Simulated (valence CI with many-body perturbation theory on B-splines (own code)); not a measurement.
**Which ion has this spectrum?**

A relativistic CI+MBPT calculation for an atom or ion with 50 electrons gives these levels (cm⁻¹):

```
J  Parity       E     g
4    even     0.0  0.78
2    even   52429  0.85
0    even  166396      
5    even  187324  0.94
4    even  217691  0.95
1    even  230376  0.27
6    even  234587  0.96
7    even  242520  0.98
3    even  244869  0.95
8    even  247756  0.99
2    even  248540  0.78
3    even  255511  1.06
2    even  268042  1.29
5    even  288305  1.04
```

The energies are calculated, and their last digits are not significant.

Which is it?
A. Sg56+
B. Lr53+
C. Db55+
D. Fm50+

B. Lr53+, ground level (4f5/2^4) J=4.

The run behind this took 3.7 min of wall time on one thread of Intel Xeon at 2.3 GHz. The host was shared with other jobs, which can slow a run.
